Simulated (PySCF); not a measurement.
Species: Cu(SMe2)(CN), C₃H₆CuNS (singlet state).
Geometry (PBE0-D3(BJ)/def2-SVP, Å), atoms numbered from 1 in this order:
```xyz
12
C3H6CuNS angstrom
Cu     0.6187   -0.6893   -1.5221
S      0.5294   -0.6059    0.6997
C     -1.2454   -0.7063    1.0365
C      0.8587    1.1358    1.0593
H     -1.8064    0.0167    0.4295
H     -1.4265   -0.5351    2.1069
H     -1.5605   -1.7249    0.7743
H      0.2231    1.7943    0.4524
H      0.7014    1.3254    2.1305
H      1.9123    1.3176    0.8117
C      0.6502   -0.7080   -3.3814
N      0.6603   -0.7031   -4.5462
```

Computed at PBE0/pcSseg-1 (pcSseg-2 on Cu) (PySCF, non-relativistic), with Q(63Cu) = −0.22 b, Q(33S) = −0.0678 b, Q(14N) = 0.02044 b: Cu1, 63Cu (I = 3/2): χzz = 59.79 MHz, η = 0.152; S2, 33S (I = 3/2): χzz = 39.26 MHz, η = 0.661; N12, 14N (I = 1): χzz = -5.126 MHz, η = 0.009.

Where would the pure quadrupole (NQR) lines of 63Cu at Cu1 fall for the rigid, isolated species?

From ν = (|χ|/2)√(1 + η²/3): ν = 30.01 MHz (copper bonded to C and S).

Where would the pure quadrupole (NQR) lines of 33S at S2 fall for the rigid, isolated species?

From ν = (|χ|/2)√(1 + η²/3): ν = 21.01 MHz (sulfur bonded to 2 C and Cu).

Where would the pure quadrupole (NQR) lines of 14N at N12 fall for the rigid, isolated species?

From ν± = (3/4)|χ|(1 ± η/3) and ν0 = |χ|η/2: ν+ 3.856 MHz, ν− 3.834 MHz, ν0 0.022 MHz (nitrogen bonded to C).

In a crystal, neighbours and librations shift these lines. These gradients aren't converged with respect to the basis. Field gradients at transition-metal nuclei can change strongly with the functional.

The PBE0/pcSseg-1 Cu:pcSseg-2 NMR shielding run behind this (12 atoms in its input) took 46 s of wall time on one thread of Intel Xeon 6975P-C, with a peak memory of 1 GiB. The host was shared with other jobs.
